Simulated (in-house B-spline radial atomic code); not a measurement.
**RPA and G0W0 on TPSS: the polonium ion Po⁶⁺**

Configuration [Xe] 4f14 5d10, mean-field start TPSS. Computed with a B-spline radial code for spherical atoms: all electrons, scalar-relativistic (spin-free one-electron X2C), finite nucleus, each spin shell either full or empty, empty states to l = 9 with an (l + 1/2)⁻⁴ tail; G0W0 by contour deformation at full frequency.

Without the two-electron picture change, the correlation of inner shells comes somewhat too large for so heavy an element.

Command:
```bash
python run_gw.py task.json out
```
Settings (radii: box in bohr, nucleus in fm):
```
Z                        84
electrons                78
configuration            [Xe] 4f14 5d10
hamiltonian              x2c
method                   tpss,tpss
lmax                     9
rms_radius               5.5628
spin_polarised           False
box_radius               9.29
intervals                66
```

Cost of the run: 5.5 s on 1 thread of Arm Neoverse N1 (shared host).

Energies (hartree):

```tsv
term	value
mean-field total	-22189.18452
Hartree-Fock functional on these orbitals	-22183.94012
direct second order	-7.9778
second-order exchange	1.9758
SOSEX correction	1.8764
```

Q: What is the RPA correlation energy, and what remains with SOSEX?

A: RPA gives -7.1048 hartree (-2.48 eV per electron); RPA + SOSEX gives -5.2284, and the second-order doubles -6.0021 hartree (no singles). SOSEX takes back 26 % of the RPA value.

Quasi-particle levels (eV):

```csv
level,occupied,mean field,Σx - vxc,Σc,QP weight,G0W0
5d,yes,-101.14,-9.55,?,?,?
4f,yes,-242.57,-29.25,9.67,0.869,-262.15
6s,no,-76.96,8.14,-2.65,0.976,-71.47
```

G0W0 = mean field + (Σx - vxc) + Σc, with Σc (partial-wave tail included) taken at the quasi-particle energy. Only the outer levels were computed. Levels of low weight are left out.

Q: Where does G0W0 put 5d?

A: At -110.99 eV, with Σc = -0.30 eV and a quasi-particle weight of 0.960. The tabulated removal energy is 108 ± 2 eV (NIST, tabulated theory); the calculation leaves out spin-orbit coupling, Breit and QED terms, and what these don't explain is the method's own error.
